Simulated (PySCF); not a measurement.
## How the electrostatic solvation energy scales with the dielectric constant

System: Br$_{2}$Si (SMILES Br[Si]Br), singlet, at a GFN2-xTB geometry. Level: HF/cc-pVDZ in PySCF. Sums are taken with unrounded values, so a last digit can differ.

IEF-PCM at a fixed geometry gives E(solvent) - E(gas) = -2.23 kcal/mol in 2-propanol (ε = 19.264). Other solvents: dichloromethane (ε = 8.93), chloroform (ε = 4.7113), n-hexane (ε = 1.8819).

Q: Estimate the other solvents by scaling with f(ε) = (ε - 1)/(2ε + 1) (Onsager, for a dipole).

A: f = 0.4621 for 2-propanol; each estimate is -2.23 × f(ε)/0.4621.
| solvent | f(ε) | estimate (kcal/mol) | IEF-PCM run (kcal/mol) |
|---|---|---|---|
| dichloromethane | 0.4205 | -2.03 | -2.01 |
| chloroform | 0.3561 | -1.72 | -1.67 |
| n-hexane | 0.1851 | -0.89 | -0.83 |
The scaling leaves out higher multipoles, the cavity's shape and the solute's polarisation. Cavity and dispersion terms are in neither column.
